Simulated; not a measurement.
Reaction (substitution at a C–N bond): `NC[SiH2]O` + HBr → `O[SiH2]CBr` + NH₃

Gas-phase electronic energies from the program, PBE0-D4/def2-TZVP geometries. CCSD(T)/CBS adds triple-zeta CCSD(T) − MP2 to the extrapolated MP2 energy (def2 sets, frozen cores). This one scheme is used for every species. DFT in def2-TZVPP. For Br outer-core shells are correlated without core-valence functions, which leaves a few kJ/mol of doubt a bond. Scalar relativity is left out up to krypton. Each species was taken in one conformer, which may not be the lowest.

CCSD(T)/CBS gives -8.2 kcal/mol.

Q: Another level gave -7.2 kcal/mol. Which?
A. MP2/def2-TZVPP
B. LDA (SPW92)/def2-TZVPP
C. PBE-QIDH/def2-TZVPP
D. CAM-B3LYP/def2-TZVPP

A: C. PBE-QIDH -7.2, LDA (SPW92) -3.8, CAM-B3LYP -5.6, MP2/def2-TZVPP -8.6 kcal/mol.

Largest T1 diagnostic among the species: 0.010.

Leaving LDA and LC-ωPBE aside and taking each functional with its dispersion term where it has one, the values, not all of them listed here, spread over 1.8 kcal/mol, from B2PLYP to CAM-B3LYP-D4. LDA lies +3.0 kcal/mol from PBE without D4. At CCSD(T), def2-SVP lies +7.8 kcal/mol from the extrapolated value and def2-TZVPP +0.9 kcal/mol.

CCSD(T)/CBS has its own doubt, a few kJ/mol and more with outer-core shells, so smaller differences from it don't rank the levels.

Wall times of runs on species here (2 to 11 atoms): PBE0-D4/def2-TZVPP single point (4 runs), 0.46 to 3.3 s each; PBE0-D4/def2-TZVP vibrational analysis (4 runs), 3.5 s to 2.5 min each. They ran on 2 to 4 threads of various AMD EPYC, Arm Neoverse and Intel Xeon processors. The hosts were shared with other jobs. The program was a development build.
